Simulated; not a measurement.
The gradient vanishes at this geometry of CH4BN (drawn as [H]/N=C/B).

```xyz
7

H      2.1950    -0.3917    -0.0025
N      1.2231    -0.6886    -0.1962
C      0.3922     0.2784     0.0090
B     -1.1302    -0.0662    -0.0404
H      0.7390     1.2860     0.3179
H     -1.5300    -0.8983    -0.8046
H     -1.8891     0.4803     0.7168
```
Charge 0, spin multiplicity 1.

Q: A frequency calculation with PBE/def2-TZVP, restricted follows. What does it show?

A: Minimum. Harmonic wavenumbers (cm⁻¹): 125, 316, 566, 842, 930, 1001, 1112, 1176, 1201, 1375, 1587, 2537, 2631, 2893, 3278.
